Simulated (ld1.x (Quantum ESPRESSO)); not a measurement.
# Pseudopotential generation for Pa (Z = 91): RRKJ, Wu–Cohen, scalar-relativistic.

ld1.x (Quantum ESPRESSO) 7.5 input, shortened:

```
&input
   title='Pa', zed=91., rel=1, dft='WC', iswitch=3,
   config='[Rn] 5f2 6d1 7s0 7p0'
 /
 &inputp
   pseudotype=2, tm=.false., rho0=0.001, lloc=3,
   nlcc=.false.
 /
4
6S  1  0   2.00   0.00  2.00  2.00  0.0
6P  2  1   6.00   0.00  3.00  3.00  0.0
6D  3  2   1.00   0.00  3.08  3.08  0.0
5F  4  3   2.00   0.00  1.45  1.45  0.0
 &test
   configts(1)='5f2 6s2 6p6 6d1 7s0 7p0'
 /
```

Poles of the logarithmic derivatives, all-electron (AE) and pseudo (PS). Narrow ghost or core levels that the grid stepped over were put in at their known energies. s: poles at -4.3, 0.7 (AE) and -4.3, 0.5 (PS) Ry. p: poles at -2.5, 2.2 (AE) and -2.5, 1.8 (PS) Ry. d: poles at -0.4, 4.4 (AE) and -3.1, -0.4, 4.4 (PS) Ry. f: poles at -1.0, 2.2 (AE) and -1.0, 2.3 (PS) Ry. Test radius 3.35 bohr.

* Cutoffs needed: 100 Ry and 110 Ry (the cutoffs (Ry, on a coarse ladder) from which the occupation-weighted sum of valence levels, in a spherical-Bessel basis at the reference potential, stays within 10 and 1 mRy of its value at 400 Ry)
* Ghost test: ghost states, extra bound levels that the all-electron valence spectrum of the same l lacks: s at -300.6 eV, p at -116.8 eV, d at -41.8 eV; a true bound ghost makes a file unfit for plane-wave use (spherical-Bessel basis up to 400 Ry, 20 bohr box)
* Configuration tests: 5 of 7 tests not solved or not reliable; not counted: 5f2 6s2 6p6 6d1 7s2 7p0 (solver errors, printed error -820 eV); 5f2 6s1 6p6 6d1 7s2 7p0 (solver errors, printed error -768 eV); 5f2 6s2 6p5 6d1 7s2 7p0 (solver errors, printed error -26.4 eV); 2 more

The calculation behind this needed 7.9 s (wall time) on one thread (processor not recorded).
